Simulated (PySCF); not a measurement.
This PySCF input asks for the NMR shieldings of `C#CCC[C@H](Cl)[SiH2]CF`, C6H10ClFSi; the geometry comes from GFN2-xTB.

```python
import basis_set_exchange as bse
import numpy as np
from pyscf import gto, dft
from pyscf.prop import nmr

atoms = """
C     4.188187   -0.529692   -0.904563
C     3.093151   -0.111837   -0.664808
C     1.759392    0.360106   -0.352272
C     1.025685   -0.651289    0.533757
C    -0.359069   -0.156124    0.913298
Cl   -1.098238   -1.351173    2.044093
Si   -1.589727    0.015826   -0.546997
C    -3.342035    0.228035    0.194367
F    -4.212221    0.619722   -0.803904
H     5.150271   -0.885808   -1.123022
H     1.831797    1.322704    0.162019
H     1.206816    0.509077   -1.283577
H     0.941878   -1.600934    0.002189
H     1.617127   -0.828074    1.436326
H    -0.272730    0.765006    1.493773
H    -1.531171   -1.202411   -1.354367
H    -1.278036    1.217021   -1.328419
H    -3.393224    1.001686    0.965256
H    -3.747655   -0.697425    0.609390
"""
names = dict.fromkeys(["C", "Cl", "Si", "F", "H"], "pcSseg-1")
basis = {el: gto.basis.parse(bse.get_basis(n, elements=[el], fmt="nwchem")) for el, n in names.items()}
mol = gto.M(atom=atoms, basis=basis, charge=0, verbose=0)
mf = dft.RKS(mol, xc="PBE0")
mf.grids.level = 2
mf.grids.alignment = dft.numint.BLKSIZE   # the property module wants whole blocks of grid points
mf.conv_tol = 1e-9
mf.kernel()

calc = nmr.RKS(mf)   # GIAO
C = mf.mo_coeff
Co = C[:, mf.mo_occ > 0]
resp = mf.gen_response(singlet=True, hermi=2)
def vind(x):   # induced exchange potential for any number of trial vectors
    d = np.einsum("pi,xij,qj->xpq", C, 2 * x.reshape(-1, C.shape[1], Co.shape[1]), Co, optimize=True)
    return np.einsum("xpq,pi,qj->xij", resp(d - d.transpose(0, 2, 1)), C, Co, optimize=True).ravel()
mo1, _ = nmr.rhf.solve_mo1(calc, with_cphf=vind)
sigma = calc.kernel(mo1)
for i, s in enumerate(sigma):   # ppm
    print("%2d %-2s %9.2f" % (i, mol.atom_pure_symbol(i), np.trace(s) / 3))
```

Problem. What are the results?

Solution. 
```
 0 C     110.65
 1 C     100.26
 2 C     166.86
 3 C     144.43
 4 C     138.19
 5 Cl    815.70
 6 Si    389.83
 7 C     109.39
 8 F     476.96
 9 H      30.25
10 H      29.63
11 H      29.56
12 H      29.71
13 H      29.32
14 H      28.51
15 H      27.53
16 H      27.25
17 H      26.69
18 H      26.35
```

These numbers come from an equivalent density-fitted implementation of the same equations, which agrees with the script to about 0.01 ppm for H and up to a few tenths of a ppm for heavy atoms, so last digits may differ.

Problem. Turn these shieldings into chemical shifts. Shifts are taken against calculated references (same method and geometry level): TMS for ¹³C (σref 186.93) and ²⁹Si (σref 349.16) and ¹H (σref 31.72); ³⁵Cl (σref 949.78) against HCl; ¹⁹F (σref 170.95) vs CFCl3.

Solution. Averaging equivalent atoms: C 1: 86.7; C 7: 77.5; C 0: 76.3; C 4: 48.7; C 3: 42.5; C 2: 20.1; Cl 5: 134; Si 6: -40.7; F 8: -306.0; H 18: 5.37; H 17: 5.03; H 16: 4.47; H 15: 4.19; H 14: 3.21; H 13: 2.40; H 11: 2.16; H 10: 2.08; H 12: 2.01; H 9: 1.47 ppm. Unscaled 19F shifts against computed CFCl3 carry errors that often reach 10 to 50 ppm.

Size and cost of the density-fitted run: 217 basis functions, 82 s wall time on 1 thread of an Arm Neoverse N1, shared host; peak memory 0.97 GiB.
